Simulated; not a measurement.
A made-up structure of C2H5NSi, singlet:

```xyz
9
angstrom
C -0.7482 0.4886 -0.9797
N 0.5113 0.7111 -1.0809
C 1.1068 0.0692 0.1225
Si -0.6422 -0.4599 0.6320
H -1.4412 0.8518 -1.7376
H 1.8240 -0.7030 -0.1636
H -1.3131 -0.1264 -1.6327
H -0.9882 -1.9092 0.6220
H -1.2524 0.1465 1.8487
```

It is relaxed with PBE-D4/def2-SVP and then PBE0-D4/def2-TZVP. Atoms count as bonded within 1.22 times the sum of their covalent radii (H–H: 0.88 Å). The end point is not checked to be a true minimum.

**Question.** Does its bonding change? (Judge from chemistry; the calculation decides.)

**Answer.** The calculation gives: No: no bond forms or breaks.

Where it ends: The first stage lowers the energy by 4.22 eV in 9 steps. It ends as C₂H₅NSi (C1=NC[SiH2]1):
```
9
angstrom
C -0.9032 0.2953 -1.1315
N 0.5813 0.3723 -1.2035
C 0.9885 -0.1456 -0.1026
Si -0.7188 -0.5144 0.5739
H -1.3479 1.2908 -1.1931
H 2.0525 -0.2223 0.1180
H -1.3011 -0.3035 -1.9534
H -1.1203 -1.9393 0.7444
H -1.1745 0.2352 1.7785
```

For scale, one of the runs: PBE0-D4/def2-TZVP relaxation, 160 basis functions, launched by `dft run in.yaml --threads 2 --pin off --events-out ev --progress --plain --max-ram 4352MiB`. Hardware: 2 CPU threads of an Arm Neoverse V1, shared host. Wall time about 24 s.
